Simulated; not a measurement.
Reactions of CH$_{2}$ClIOSi, SMILES `Cl[Si]1(I)CO1`.

Gas-phase electronic energies from the program, PBE0-D4/def2-TZVP geometries. CCSD(T)/CBS adds triple-zeta CCSD(T) − MP2 to the extrapolated MP2 energy (def2 sets, frozen cores). This one scheme is used for every species, atoms too. For atomizations the MP2-based limit and the directly extrapolated one differ by several kJ/mol either way, and by 10 to 25 for some Ge, Se and Sn compounds, so smaller differences from it don't rank the levels. DFT in def2-TZVPP. B3LYP here is the variant with VWN-RPA as its local correlation; programs differ in this. Open shells (•) are unrestricted, without spin–orbit coupling. Spin–orbit coupling would lower the free atoms: a little for C, Cl, O, Si; strongly for I. def2 core potentials past Kr. For I outer-core shells are correlated without core-valence functions, so the limit isn't a true one: a few kJ/mol of doubt a bond, and 10 to 20 or more in all where bonds break to atoms. One conformer a species, not always the lowest.

```
                                                             reaction  B3LYP-D4 (eV)  B2PLYP (eV)  CCSD/CBS(def2) (eV)
`Cl[Si]1(I)CO1` + `CO[SiH](Cl)OC` → `CO[Si]1(Cl)CO1` + `CO[SiH](Cl)I`           0.04         0.05                 0.04
                         `Cl[Si]1(I)CO1` + H₂O → `O[Si]1(Cl)CO1` + HI          -0.27        -0.32                -0.24
                            `Cl[Si]1(I)CO1` + H₂ → `I[SiH]1CO1` + HCl           0.78         0.73                 0.73
                            `Cl[Si]1(I)CO1` + H₂ → `Cl[SiH]1CO1` + HI           0.62         0.57                 0.61
      `Cl[Si]1(I)CO1` + `N[SiH2]CCl` → `N[Si]1(I)CO1` + `ClC[SiH2]Cl`          -0.25        -0.26                -0.29
                         `Cl[Si]1(I)CO1` + H–F → `F[Si]1(Cl)CO1` + HI          -0.59        -0.65                -0.55
                    `Cl[Si]1(I)CO1` → C• + Cl• + 2 H• + I• + O• + Si•          25.24        25.07                25.05
                         `Cl[Si]1(I)CO1` + NH₃ → `N[Si]1(Cl)CO1` + HI           0.07         0.05                 0.08
      `Cl[Si]1(I)CO1` + `[NH2][AlH2]` → `[AlH2][NH][Si]1(Cl)CO1` + HI           0.01         0.01                 0.01
                         `Cl[Si]1(I)CO1` + NH₃ → `N[Si]1(I)CO1` + HCl           0.25         0.24                 0.22
```

(1) Give the CCSD(T)/CBS values in the same order. (Estimate.)

Largest T1 diagnostic: 0.013, for `Cl[SiH]1CO1`.

Results:

(1) The calculation gave: 0.05, -0.19, 0.78, 0.68, -0.27, -0.50, 25.68, 0.13, 0.03, 0.24 eV.

Wall times of runs on species here (2 to 13 atoms): PBE0-D4/def2-TZVPP single point (20 runs), 0.05 to 14 s each on 2 to 4 threads, plus one NVIDIA H100 GPU for one of the runs; B3LYP-D4/def2-TZVPP single point (20 runs), 0.1 to 22 s each on 2 to 4 threads, plus one NVIDIA H100 GPU for one of the runs; PBE0-D4/def2-TZVP relaxation (20 runs), 0.15 to 96 s each on 2 to 4 threads, plus one NVIDIA H100 GPU for one of the runs; CCSD(T)/def2-TZVPP single point (20 runs), 0.1 s to 8 min each on 2 to 4 threads, plus one NVIDIA H100 GPU for one of the runs; PBE0-D4/def2-TZVP vibrational analysis (16 runs), 0.15 s to 4.9 min each on 2 to 4 threads. They ran on various AMD EPYC, Arm Neoverse and Intel Xeon processors (where recorded). Some hosts and some GPUs were shared with other jobs. The program was a development build.
